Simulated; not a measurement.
```yaml
crystal:
  periodic: [false, false, false]
  atoms:
    - {symbol: C, position_ang: [0.106051, -1.394272, 1.391934]}
    - {symbol: N, position_ang: [0.763557, -0.473642, 0.460949]}
    - {symbol: In, position_ang: [-0.371709, 0.927981, -0.602345]}
    - {symbol: O, position_ang: [-1.785108, 0.821783, 0.475981]}
    - {symbol: O, position_ang: [0.950830, 2.181643, -0.778609]}
    - {symbol: O, position_ang: [-0.611986, 0.317185, -2.469978]}
    - {symbol: H, position_ang: [0.882218, -2.233016, 1.799175]}
    - {symbol: H, position_ang: [-0.662611, -2.203712, 0.564239]}
    - {symbol: H, position_ang: [-0.317671, -0.916638, 2.223500]}
    - {symbol: H, position_ang: [1.307113, -1.277161, -0.377224]}
    - {symbol: H, position_ang: [1.887711, -0.306223, 0.685572]}
    - {symbol: H, position_ang: [-1.960594, 1.844019, 1.073701]}
    - {symbol: H, position_ang: [1.348349, 2.628564, -1.721937]}
    - {symbol: H, position_ang: [-1.806593, -0.136939, -2.595896]}
basis:
  gaussian: {orbitals: def2-TZVPP}
total_charge: 1
magnetization: {spin_polarized: true, initial_magnetization: 1}
hamiltonian: {xc: {name: revPBE0}, dispersion: d4}
relax: {f_tol: 0.0001, max_steps: 1}
```

```sh
$ dft run in.yaml --threads 4 --pin off --events-out ev --progress --plain --max-ram 11315MiB
```

Output, abridged:

```
Functional definition: revPBE0
1741 factors; their error is unknown
mean field evaluation 1: about -13922.5492 eV, gradient 9.6e1 eV
mean field evaluation 2: about -13542.3575 eV, gradient 2.2e2 eV
mean field evaluation 4: about -13952.5649 eV, gradient 3.8e1 eV
mean field evaluation 8: about -13958.5443 eV, gradient 5.5e0 eV
mean field evaluation 16: about -13958.7936 eV, gradient 6.0e-1 eV
mean field evaluation 32: about -13958.5408 eV, gradient 4.8e0 eV
mean field -13958.84309598 eV, -512.9780221337 hartree, gradient 1.9e-5 eV, S^2 0.766646; 6 other end points of the search recorded, 0 dependent functions left out
reference -13958.84315727 eV, -512.9780243858 hartree; 33, 32 occupied and 284, 285 virtual orbitals, 1741 factors
relax step   1: F+E_penalty+E_count = -13959.45955971 eV  Δ(F+E_penalty+E_count) = +0.000e0 eV  max|allowed force component| = 7.799e0 eV/Å  Δτ_max = 0.0000 Å  (181 SCF iters, accepted)
Error: geometry relaxation did not converge after 1 steps: max|allowed force component| = 7.80e0 eV/Å (threshold 1.0e-4). Raise `relax.max_steps` over both its present limit and 1, loosen `relax.f_tol`, or start from a geometry closer to equilibrium. Where this run's directory can be resumed (`checkpoint.write`), a resume goes on for up to `relax.max_steps` more
```

In this input the relaxation is allowed too few steps for its threshold. The calculation stopped without meeting its thresholds.

The run that failed lasted 53 s of wall time on 4 threads of Arm Neoverse V1. The host was shared with other jobs. The program was a development build.
